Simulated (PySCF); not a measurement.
F2H, charge -1, multiplicity 1.

```xyz
3

F      0.0000     0.0000     1.1504
H      0.0000     0.0000     0.0000
F      0.0000     0.0000    -1.1504
```
Charge -1, spin multiplicity 1.

Geometry: B3LYP-D3(BJ)/def2-TZVPD.

Method: PBE/pcSseg-2 (PySCF). Non-relativistic, no solvent.

Computed absolute GIAO shielding of each atom: isotropic value and principal components (ppm):
```json
[
 {"atom": "F1", "σ(iso)": "395.0", "σ11": "350.5", "σ22": "350.5", "σ33": "484.2", "span": "133.7"},
 {"atom": "H2", "σ(iso)": "14.2", "σ11": "-3.8", "σ22": "-3.8", "σ33": "50.2", "span": "54.0"},
 {"atom": "F3", "σ(iso)": "395.0", "σ11": "350.5", "σ22": "350.5", "σ33": "484.2", "span": "133.7"}
]
```
